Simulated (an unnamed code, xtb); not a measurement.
One start, two levels: GaI2 (intended: SMILES [I][Ga][I]), every atom displaced at random, sigma 0.10 A.

```xyz
3

Ga    -0.3357     0.9087    -0.2870
I     -1.9091    -1.3558    -0.2357
I      2.2448     0.4471     0.5227
```
Charge 0, spin multiplicity 2.

With GFN2-xTB (xtb 6.7.1) the first stationary point (minimum) lies 2.56 kcal/mol below the start; the intended bonds are there; point group C2v.

Task: What does B3LYP (VWN5)/def2-TZVP with def2 ECPs, unrestricted in the unnamed code give from the same start?

Result: The same connectivity: the first stationary point (minimum) lies 4.70 kcal/mol below the start; the intended bonds are there; point group C2v.
Bond lengths (Å): Ga1–I2 2.573, Ga1–I3 2.573; angles (°): I2–Ga1–I3 123.4. Spin–orbit coupling is left out, which matters for heavy atoms.
GFN2-xTB: This xTB method has no spin polarisation; the multiplicity only sets the occupations.
B3LYP (VWN5): <S²> = 0.75. Bonds are judged by distance (1.2 times the sum of covalent radii, 1.32 for bridging hydrogen, 1.5 where pieces are held stiffly; atoms across a flat four-ring of two O, N, S or halogen bridges, and doubly bridged s-block atoms, are not joined).
